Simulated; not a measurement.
Consider the substitution at a C–C bond: `NC#CC[SiH3]` + NH₃ → `NC[SiH3]` + `C#CN`.

Calculated with an electronic-structure code (gas phase, PBE0-D4/def2-TZVP geometries, no zero-point term in ΔE). CBS: MP2 limit from def2 TZ/QZ plus the TZ coupled-cluster correction, frozen cores. This one scheme is used for every species. DFT in def2-TZVPP. Each species was taken in one conformer, which may not be the lowest.

`NC#CC[SiH3]`:

Cartesian coordinates in Å:
```
N -1.785 2.216 0.811
C -1.079 1.267 0.166
C -0.500 0.383 -0.413
C 0.227 -0.697 -1.044
Si 1.329 -1.554 0.228
H -1.362 2.560 1.660
H -2.125 2.966 0.228
H 0.864 -0.338 -1.860
H -0.450 -1.448 -1.468
H 0.500 -2.113 1.325
H 2.080 -2.662 -0.426
H 2.300 -0.582 0.792
```

NH₃:

Z-matrix (Å, degrees):
```
N
H 1 1.013
H 1 1.013 2 107.1
H 1 1.013 2 107.1 3 -114.5
```

`NC[SiH3]`:

Z-matrix (Å, degrees):
```
C
Si 1 1.883
N 1 1.458 2 110.1
H 1 1.102 2 109.4 3 -127.3
H 1 1.095 2 107.0 3 118.1
H 2 1.489 1 110.0 3 174.3
H 2 1.490 1 109.4 3 55.2
H 2 1.485 1 111.0 3 -64.6
H 3 1.012 1 111.3 2 178.1
H 3 1.012 1 110.9 2 -62.8
```

`C#CN`:

Cartesian coordinates in Å:
```
C 0.352 -0.127 -1.396
C 0.125 -0.035 -0.220
N -0.065 0.053 1.108
H 0.548 -0.207 -2.438
H -0.299 0.975 1.444
H -0.660 -0.659 1.502
```

| level | ΔE (kJ/mol) | difference from CCSD(T)/CBS |
| --- | --- | --- |
| PBE-D4 | 72.2 | 2.7 |
| revPBE-D4 | 70.2 | 0.7 |
| PBE0-D4 | 73.1 | 3.6 |
| r2SCAN0-D4 | 73.5 | 4.0 |
| BHLYP-D4 | 69.2 | -0.3 |
| CAM-B3LYP-D4 | 66.9 | -2.6 |
| ωB97M-V | 67.2 | -2.3 |
| PBE0 | 71.5 | 2.0 |
| r2SCANh | 72.3 | 2.8 |
| MP2/def2-SVP | 68.8 | -0.7 |
| CCSD(T)/def2-SVP | 62.6 | -6.9 |
| HF/def2-TZVPP | 63.1 | -6.4 |
| MP2/def2-TZVPP | 75.7 | 6.2 |
| SCS-MP2/def2-QZVPP | 71.0 | 1.5 |
| HF/CBS(def2) | 63.1 | -6.4 |
| MP2/CBS(def2) | 76.5 | 7.0 |
| CCSD(T)/CBS | 69.5 | 0 |

Largest T1 diagnostic among the species: 0.012.

In def2-TZVPP, CCSD(T) changes the Hartree–Fock value by +5.5 kJ/mol (the triples alone add +1.1 kJ/mol) and MP2 changes it by +12.5 kJ/mol. Leaving LDA and LC-ωPBE aside and taking each functional with its dispersion term where it has one, the values, not all of them listed here, spread over 7.7 kJ/mol, from ωB97X-V to B97M-V.

CCSD(T)/CBS has its own doubt, a few kJ/mol and more with outer-core shells, so smaller differences from it don't rank the levels.

Wall times of runs on species here (4 to 12 atoms): CCSD(T)/def2-SVP single point (4 runs), 0.4 to 3.9 s each on 2 to 4 threads; CAM-B3LYP-D4/def2-TZVPP single point (4 runs), 0.56 to 2.8 s each on 2 to 4 threads; LC-wPBE/def2-TZVPP single point (3 runs), 0.75 to 2.2 s each on 2 to 4 threads; B97M-V/def2-TZVPP single point (4 runs), 1.2 to 7.5 s each on 2 to 4 threads; MP2/def2-QZVPP single point (2 runs), 14 to 18 s each on 2 to 4 threads; CCSD(T)/def2-QZVPP single point (2 runs), 10 s to 2.9 min each on 2 threads. They ran on various AMD EPYC and Arm Neoverse processors (where recorded). Some hosts were shared, and the program was a development build.
